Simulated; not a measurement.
```yaml
crystal:
  periodic: [false, false, false]
  atoms:
    - {symbol: O, position_ang: [-2.109797, 0.283662, 0.345011]}
    - {symbol: C, position_ang: [-0.818846, 0.260195, 0.000815]}
    - {symbol: S, position_ang: [-0.031794, 1.806680, -0.192172]}
    - {symbol: B, position_ang: [-0.124993, -1.015779, -0.327550]}
    - {symbol: Si, position_ang: [1.746344, -0.979956, -0.237357]}
    - {symbol: H, position_ang: [-2.455497, 1.184242, 0.333089]}
    - {symbol: H, position_ang: [-0.595011, 2.435183, 0.867339]}
    - {symbol: H, position_ang: [2.633265, 0.189534, 0.563777]}
    - {symbol: H, position_ang: [2.583265, 0.139534, 0.263777]}
    - {symbol: H, position_ang: [2.628163, -2.145379, -0.517390]}
basis:
  gaussian: {orbitals: x2c-TZVPPall}
hamiltonian: {xc: {name: HSE06}, dispersion: d4}
```

```sh
$ dft run in.yaml --threads 4 --pin off --events-out ev --progress --plain --max-ram 10444MiB
```

Shortened log:

```
Functional definition: HSE06
1405 factors; their error is unknown
106 factors; integrals over basis functions are off by at most 5.0e-7 eV
mean field evaluation 1: about -22561.9762 eV, gradient 6.5e1 eV
mean field evaluation 2: about -22494.5011 eV, gradient 1.5e2 eV
mean field evaluation 4: about -22568.5555 eV, gradient 3.4e1 eV
mean field evaluation 8: about -22573.2363 eV, gradient 2.1e-1 eV
mean field evaluation 16: about -22573.2712 eV, gradient 1.1e-3 eV
mean field -22573.27122112 eV, -829.5524166633 hartree, gradient 1.7e-5 eV, S^2 0.000000; 0 other end points of the search recorded, 0 dependent functions left out
reference -22573.27126437 eV, -829.5524182528 hartree; 27, 27 occupied and 220, 220 virtual orbitals, 1405 factors
Total energy: -22573.48432439 eV, -829.5602480640 hartree
Relativity: scalar
```

In this input one atom was put on top of another. The run converged. The result belongs to that input, not to the molecule as meant.
